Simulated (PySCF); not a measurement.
B3LYP has the VWN-RPA correlation part, as in Gaussian. 

## C3H4O, SMILES `C1=COC1` (charge 0, multiplicity 1)

These are B3LYP-D3(BJ)/def2-TZVP (PySCF 2.14.0) values and carry that method's errors.

The HOMO is -6.42 eV and the dipole moment is 1.32 D. The LUMO comes out as 0.23 eV, the HOMO–LUMO gap is 6.65 eV and the total energy comes out as -191.9536 Ha. The cost comes out as about 27 core-seconds (a rough figure).

```xyz
8

C      0.2984     0.7830     0.0495
C      1.0335    -0.2996    -0.2092
O      0.0343    -1.2579    -0.1647
C     -0.8908    -0.1415     0.1298
H      0.4629     1.8393     0.1557
H      2.0580    -0.5746    -0.4138
H     -1.3522    -0.2856     1.1066
H     -1.6441    -0.0631    -0.6539
```
Charge 0, spin multiplicity 1.
